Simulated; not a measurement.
Reactions of `C=[C](N)[AlH2]`.

Computed with an electronic-structure code on PBE0-D4/def2-TZVP structures; ΔE is electronic, products minus reactants. CCSD(T)/CBS is the MP2 limit (def2-TZVPP, def2-QZVPP) plus CCSD(T) − MP2 in def2-TZVPP, frozen cores. This one scheme is used for every species. Functionals use def2-TZVPP. B3LYP here is the variant with VWN-RPA as its local correlation; programs differ in this. One conformer a species, not always the lowest.

```tsv
reaction	HF/CBS(def2) (kcal/mol)	r2SCAN-D4 (kcal/mol)	B3LYP-D4 (kcal/mol)	CCSD/CBS(def2) (kcal/mol)
`C=[C](N)[AlH2]` + `CC=N` → `C=[C]([AlH2])C(C)=N` + NH₃	-5.8	-6.6	-6.6	-8.8
`C=[C](N)[AlH2]` + `CO[SiH2]C[SiH3]` → `[AlH2][SiH2]C[SiH3]` + `C=C(N)OC`	36.3	25.3	29.1	30.4
`C=[C](N)[AlH2]` + `OBS` → `C=C(N)SBO` + `[AlH3]`	10.4	6.9	6.7	7.6
`C=[C](N)[AlH2]` + NH₃ → `C=C(N)N` + `[AlH3]`	5.6	8.7	8.9	9.5
```

Give the CCSD(T)/CBS values in the same order. (Best estimate.)

The program gave: -9.4, 29.3, 6.7, 10.2 kcal/mol.

Largest T1 diagnostic: 0.013, for `OBS`.

Wall-clock times of runs on species here: CCSD(T)/def2-TZVPP single point (11 runs), 0.85 s to 21 min each. They ran on 2 to 4 threads of various AMD EPYC, Arm Neoverse and Intel Xeon processors (where recorded), plus one NVIDIA H100 GPU for one of the runs. Some shared hosts and GPUs; development build.
